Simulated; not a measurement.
Reactions of C$_{2}$H$_{8}$GeSi, SMILES `C=[C]([SiH3])[GeH3]`.

Gas-phase electronic energies from the program, PBE0-D4/def2-TZVP geometries. CBS: MP2 limit from def2 TZ/QZ plus the TZ coupled-cluster correction, frozen cores. This one scheme is used for every species. DFT in def2-TZVPP. For Ge outer-core shells are correlated without core-valence functions, which leaves a few kJ/mol of doubt a bond. Scalar relativity is left out up to krypton. Each species was taken in one conformer, which may not be the lowest.

```tsv
reaction	ωB97M-V (kcal/mol)
`C=[C]([SiH3])[GeH3]` + `[OH][Al]([O][SiH3])[O][SiH3]` → `[SiH3][O][Al]([O][SiH3])[O][SiH3]` + `C=[CH][GeH3]`	-24.4
`C=[C]([SiH3])[GeH3]` → `C=C[SiH3]` + `[GeH2]`	36.1
`C=[C]([SiH3])[GeH3]` → `C=[CH][GeH3]` + `[SiH2]`	56.2
`C=[C]([SiH3])[GeH3]` + `C=N` → `C=N[C](=C)[GeH3]` + SiH₄	8.6
```

Give the CCSD(T)/CBS values in the same order. (Estimate.)

Computed: -24.3, 39.2, 57.8, 8.6 kcal/mol.

Largest T1 diagnostic: 0.014, for `[SiH2]`.

Wall-clock times of runs on species here: PBE0-D4/def2-TZVP vibrational analysis (8 runs), 0.9 s to 2.8 min each. They ran on 2 to 8 threads of AMD EPYC 7R13 or Arm Neoverse V1 (where recorded), plus one NVIDIA H100 GPU for one of the runs. Some shared hosts and GPUs; development build.
